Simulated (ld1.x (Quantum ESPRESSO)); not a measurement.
## Ga: ultrasoft pseudisation with PBE, scalar-relativistic reference atom.

```
Element                 : Ga
Generator               : ld1.x (Quantum ESPRESSO) 7.5
Type                    : ultrasoft
Functional              : PBE
Relativity              : scalar-relativistic
Frozen core             : [Ar] 3d10
Valence charge          : 3
Reference configuration : 4s2 4p0.5 (charge +0.5)
Partial waves           : 4s (bound): rcut 1.60, rcutus 2.10 bohr; 4s channel at 0.05 Ry: rcut 1.60, rcutus 2.10 bohr; 4p (bound): rcut 1.65, rcutus 1.95 bohr; 4p channel at 2.15 Ry: rcut 1.65, rcutus 1.95 bohr
Local potential         : all-electron potential smoothed inside 1.55 bohr (lloc = -1)
Core correction         : Bessel-smoothed model core inside 0.90 bohr
Augmentation charge     : PSQ, radius 1.70 bohr
```

All-electron outer shells of the reference configuration (PBE, scalar-relativistic, ld1.x):

| shell | level (eV) | outermost node (bohr) | outermost maximum (bohr) |
| --- | --- | --- | --- |
| 4s | -12.43 | 0.81 | 1.87 |
| 4p | -5.62 | 0.87 | 2.41 |

Calculated quality:

* Cutoffs needed: 6 Ry and 8 Ry (the cutoffs (Ry, on a coarse ladder) from which the occupation-weighted sum of valence levels, in a spherical-Bessel basis at the reference potential, stays within 10 and 1 mRy of its value at 400 Ry)
* Ghost test: no extra level below or beside the all-electron valence levels (s, p, d, f tested) (spherical-Bessel basis up to 400 Ry, 20 bohr box)
* Largest excitation error: -162 meV (all-electron minus pseudo) for 4s1 4p0, out of 7 test configurations
* Lowest eigenvalue of the overlap operator: 0.34 (s channel)
* Density cutoff estimated by the generator: 96 Ry

Generation and tests took about 1 s on one core of a shared server CPU.
